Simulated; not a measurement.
All-electron atom: Mt in [Rn] 5f14 6d7 7s2 (a chosen configuration; the ground configuration is not known). Method: Dirac Kohn-Sham, HCTH/407, spin-unpolarised, spherical densities, point nucleus; open shells fill j = l - 1/2 first; computed with a radial shooting solver on a logarithmic mesh with Libxc functionals.

Normalised radial functions P(r) = r R(r) (large component), r in bohr:

r           6d5/2
0.001226   0.0000
0.001688   0.0000
0.002343   0.0001
0.003227   0.0003
0.00448    0.0007
0.006219   0.0018
0.008564   0.0041
0.01189    0.0094
0.01637    0.0202
0.02273    0.0416
0.0313     0.0772
0.04345    0.1279
0.06031    0.1732
0.08306    0.1651
0.1153     0.0487
0.1588    -0.1443
0.2204    -0.2417
0.3035    -0.0567
0.4214     0.2799
0.585      0.3191
0.8056    -0.0790
1.118     -0.5709
1.54      -0.7706
2.138     -0.6619
2.944     -0.4251
4.087     -0.2080
5.673     -0.0807
7.813     -0.0199
10.85     -0.0027

6d5/2: eigenvalue -5.010 eV, 3 radial nodes at r = 0.126, 0.321, 0.767 bohr, <r> = 2.08 bohr, 90 % of the charge inside 3.25 bohr.

Time and hardware: the run behind this needed 0.28 s of wall time on one thread (processor not recorded).
